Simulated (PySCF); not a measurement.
# Input and output

[LrCl2]+ (singlet). PySCF 2.14.0, RKS PBE0, Lr Stuttgart RSC 1997 with ECP60, Cl def2-SVP; non-relativistic Hamiltonian with scalar-relativistic core potentials where named; density fitting; no spin-orbit coupling. Purpose: finer grid at the relaxed geometry.

```python
mol = gto.M(atom='''
Lr     0.00000     0.00000    -0.43626
Cl     1.89275    -0.00000     0.93900
Cl    -1.89275     0.00000     0.93900''',
    basis={'Lr': 'Stuttgart RSC 1997', 'Cl': 'def2-SVP'},
    ecp={'Lr': 'Stuttgart RSC 1997'},
    charge=1, spin=0)
mf = dft.RKS(mol, xc='PBE0')
mf.grids.atom_grid = (75, 302)  # f atoms: unpruned, at least (60, 302)
mf = mf.density_fit()  # fitting sets: Lr AutoAux, Cl def2-universal-JKFIT
mf.conv_tol = 1e-09; mf.max_cycle = 55
mf.kernel(dm0)  # dm0: converged density of the relaxed state
mf.nuc_grad_method().kernel()
```

Run from Python with OMP_NUM_THREADS=2; the lines above give its settings. Where DIIS fails, smearing, a level shift and second-order steps follow.
It took 30 s on 2 threads of Intel(R) Xeon(R) Platinum 8259CL CPU @ 2.50GHz (Skylake/Cascade Lake), with other jobs on the host, with gradient, populations and further properties, from an already converged density.

Where do the frontier levels lie, over both spins?

HOMO -14.01 eV, LUMO -8.83 eV. 

What are the Mulliken charges and spins?


```csv
atom,charge (e),spin (e)
Lr1,1.222,0.000
Cl2,-0.111,0.000
Cl3,-0.111,0.000
```

What forces act on the atoms (eV/Å)?


```
Lr   0.00  0.00 -0.01
Cl   0.00  0.00  0.00
Cl   0.00  0.00  0.00
```
Forces carry noise of the integration grid, about 0.01 to 0.03 eV/Å.
